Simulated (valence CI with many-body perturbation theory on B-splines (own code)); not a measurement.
**Pa⁴⁰⁺: magnetic and hyperfine properties of the levels**

Computed by valence CI with perturbative core correlation (CI+MBPT): five valence electrons over a frozen Dirac-Fock core [Kr] 4d10, a basis of 7 s, 7 p, 7 d, 7 f, 4 g, 2 h functions for each j, with the one-electron correlation potential Σ1, the two-electron term Σ2, the three-electron term Σ3, Breit, model QED; selected CI, second order for the rest, scaled by the run's own slope (own B-spline code, finite nucleus).

No measured spectrum was set against this ion. As an estimate, large intervals hold to a few tenths of a per cent, small ones and those within an open d or f shell to about a per cent. Core correlation moves these levels by up to 7900 cm⁻¹, and in measured spectra 5 to 20 % of such shifts remained as error; rates that hang on mixing are uncertain with them. Among the levels kept, up to 570 cm⁻¹ of a level comes from second order outside the variational space, and about a tenth of that is noise between levels of different J, which matters for small intervals. Only levels of the ground parity were solved; by the run's estimate the other parity begins above the list, which can be wrong where configurations are misplaced.

A/g_I is the dipole constant over the nuclear g factor μ/I (μ in nuclear magnetons, uniformly magnetised nucleus), B/Q the quadrupole constant per barn. Both hold the static response of the core; the bare values leave it out. Large factors of s and p1/2 electrons are usually good to 5 to 10 %; those of open d and f shells near neutrality can be off by tens of per cent, and small factors of p3/2, d and f electrons come from cancelling terms and can be off by a factor of two or in sign, in half-filled shells by more. B is blank for J = 1/2, where it vanishes, and for nearly pure S terms. Energies count from the lowest level.

Levels are named by their leading jj configuration (3d3/2^4 stands for four electrons in 3d with j = 3/2), which in mixed levels can hold well under half, so a name can repeat and another be missing. Letters in brackets count levels of one name in rising energy.

```
                       Level  E (cm⁻¹)       g  A/g_I (MHz)  A/g_I bare  B/Q (MHz/b)  B/Q bare
             (4f5/2^5) J=5/2       0.0   0.682        12400       11700       -11300    -10300
   (4f5/2^4 4f7/2) J=7/2 [a]     72951   0.941         8430        8390        -9450     -8660
   (4f5/2^4 4f7/2) J=5/2 [a]     84659   0.925         9510        9530        -6480     -5840
   (4f5/2^4 4f7/2) J=3/2 [a]     90691   0.858        11200       11200        -3070     -2730
       (4f5/2^4 4f7/2) J=1/2    101250  -0.218        27800       24800                       
   (4f5/2^4 4f7/2) J=9/2 [a]    109180   1.021         7790        8040        -6510     -6000
      (4f5/2^4 4f7/2) J=15/2    114180   1.000         8380        8620         2240      1800
  (4f5/2^4 4f7/2) J=11/2 [a]    123150   1.031         7960        8270        -3060     -2880
      (4f5/2^4 4f7/2) J=13/2    128850   1.021         8150        8450        -2160     -2120
   (4f5/2^4 4f7/2) J=7/2 [b]    129570   1.153         6050        6690        -14.0     -58.1
   (4f5/2^4 4f7/2) J=9/2 [b]    149780   1.157         6190        6880         6840      6140
   (4f5/2^4 4f7/2) J=5/2 [b]    165700   1.337         3490        4670         -170      -231
  (4f5/2^4 4f7/2) J=11/2 [b]    171320   1.188         6020        6820        11600     10400
 (4f5/2^3 4f7/2^2) J=9/2 [a]    182330   0.988         7500        7560        -6180     -5650
 (4f5/2^3 4f7/2^2) J=5/2 [a]    183640   0.922         9710        9740        -8470     -7670
   (4f5/2^4 4f7/2) J=3/2 [b]    187980   1.477          486        1950         4460      3970
(4f5/2^3 4f7/2^2) J=15/2 [a]    189480   1.076         7170        7600        -2760     -2690
 (4f5/2^3 4f7/2^2) J=3/2 [a]    192210   0.914         9420        9380          476       403
(4f5/2^3 4f7/2^2) J=11/2 [a]    192270   1.026         7360        7590        -4160     -3820
(4f5/2^3 4f7/2^2) J=13/2 [a]    195770   1.047         7330        7640        -4430     -4120
     (4f5/2^3 4f7/2^2) J=1/2    200490   0.287        24000       22800                       
 (4f5/2^3 4f7/2^2) J=7/2 [a]    205090   0.968         7510        7490          377       317
(4f5/2^3 4f7/2^2) J=17/2 [a]    206100   1.015         7810        8030         7650      6830
 (4f5/2^3 4f7/2^2) J=7/2 [b]    214050   1.007         8520        8800        -1830     -1630
 (4f5/2^3 4f7/2^2) J=9/2 [b]    222990   1.051         6900        7180         6500      5830
(4f5/2^3 4f7/2^2) J=15/2 [b]    225980   1.001         8040        8230         1010       898
 (4f5/2^3 4f7/2^2) J=9/2 [c]    226730   1.033         7670        7960        -1020      -953
 (4f5/2^3 4f7/2^2) J=5/2 [b]    227020   1.071         6110        6390         2360      2160
    (4f5/2^3 4f7/2^2) J=19/2    228760   1.037         7660        7970        10900      9780
    (4f5/2^3 4f7/2^2) J=21/2    232700   1.043         7700        8040        14500     13000
(4f5/2^3 4f7/2^2) J=11/2 [b]    233350   1.070         7260        7670          317       242
 (4f5/2^3 4f7/2^2) J=3/2 [b]    235670   1.410        -1660        -754         5920      5350
(4f5/2^3 4f7/2^2) J=17/2 [b]    236330   1.004         8260        8490         -291      -261
(4f5/2^3 4f7/2^2) J=13/2 [b]    236760   0.976         8550        8690        -3660     -3270
(4f5/2^3 4f7/2^2) J=13/2 [c]    240290   1.053         7580        7960         2710      2390
 (4f5/2^3 4f7/2^2) J=7/2 [c]    241400   1.378         2920        4220         7200      6450
 (4f5/2^3 4f7/2^2) J=5/2 [c]    244070   0.865        10700       10600         4730      4240
 (4f5/2^3 4f7/2^2) J=9/2 [d]    248940   1.078         7180        7620         1260      1130
(4f5/2^3 4f7/2^2) J=11/2 [c]    250100   1.055         7060        7380        11700     10600
(4f5/2^3 4f7/2^2) J=15/2 [c]    258940   1.087         6880        7330         4640      4070
```

Task: Take the isotope of mass number 231, with I = 3/2, μ = 1.99 μN and Q = -1.72 b. What is the hyperfine structure of (4f5/2^4 4f7/2) J=11/2 [a]?

Result: From the table A = 10600 MHz, B = 5260 MHz. Shifts from the centre of gravity in MHz: F = 4: -101000, F = 5: -51500, F = 6: 11200, F = 7: 88800.

The run behind this took 8.2 min on one thread of Intel Xeon at 2.3 GHz. The host was shared with other jobs, which can slow a run.
